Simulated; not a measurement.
Results of a calculation; reference values are marked as such.
Question: Species: neutral livermorium. Configuration: [Rn] 5f14 6d9.75 7s2 7p4.25 (fractional occupations, a model configuration). Code: a radial shooting solver on a logarithmic mesh with Libxc functionals. Model: Dirac Kohn-Sham, RPBE, spin-unpolarised, spherical densities, finite nucleus; open shells fill j = l - 1/2 first; Fermi nuclear charge, rms radius 6.12 fm (estimated from 0.836 A^(1/3) + 0.57 fm). Some entries of the table are withheld. Estimate them.

| orbital | occ. | eigenvalue (hartree) | <r^2> (bohr^2) |
|---|---|---|---|
| 1s1/2 | 2 | -7753.606 | 0.0001238 |
| 2s1/2 | 2 | -1604.159 | 0.001743 |
| 2p1/2 | 2 | -1569.973 | 0.001095 |
| 2p3/2 | 4 | -1080.554 | 0.002242 |
| 3s1/2 | 2 | -433.6840 | 0.01164 |
| 3p1/2 | 2 | -415.5465 | 0.01005 |
| 3p3/2 | 4 | -296.4614 | 0.01603 |
| 3d3/2 | 4 | -266.7179 | 0.01168 |
| 3d5/2 | 6 | -247.3711 | 0.01317 |
| 4s1/2 | 2 | -126.3511 | 0.05235 |
| 4p1/2 | 2 | -117.1335 | 0.05034 |
| 4p3/2 | 4 | -82.79839 | 0.07410 |
| 4d3/2 | 4 | (1) | 0.06985 |
| 4d5/2 | 6 | (2) | 0.07645 |
| 4f5/2 | 6 | -43.80285 | 0.06462 |
| 4f7/2 | 8 | -42.22221 | 0.06748 |
| 5s1/2 | 2 | -34.15174 | 0.2000 |
| 5p1/2 | 2 | -29.90291 | 0.2054 |
| 5p3/2 | 4 | -19.82240 | 0.2973 |
| 5d3/2 | 4 | -13.56769 | 0.3298 |
| 5d5/2 | 6 | -12.17963 | 0.3607 |
| 6s1/2 | 2 | -6.91790 | 0.7940 |
| 6p1/2 | 2 | (3) | 0.8856 |
| 5f5/2 | 6 | (4) | 0.4652 |
| 5f7/2 | 8 | (5) | 0.4872 |
| 6p3/2 | 4 | (6) | 1.370 |
| 6d3/2 | 4 | -1.06204 | 2.100 |
| 6d5/2 | 5.75 | -0.85677 | 2.404 |
| 7s1/2 | 2 | -0.76013 | 4.349 |
| 7p1/2 | 2 | -0.37351 | (7) |
| 7p3/2 | 2.25 | -0.13784 | (8) |

Answer: 
(1) 4d3/2 eigenvalue (hartree): -68.20586
(2) 4d5/2 eigenvalue (hartree): -62.89573
(3) 6p1/2 eigenvalue (hartree): -5.29403
(4) 5f5/2 eigenvalue (hartree): -4.71247
(5) 5f7/2 eigenvalue (hartree): -4.39914
(6) 6p3/2 eigenvalue (hartree): -2.98953
(7) 7p1/2 <r^2> (bohr^2): 6.235
(8) 7p3/2 <r^2> (bohr^2): 13.47

Timing: the calculation behind this took 0.33 s of wall time on one thread (processor not recorded).
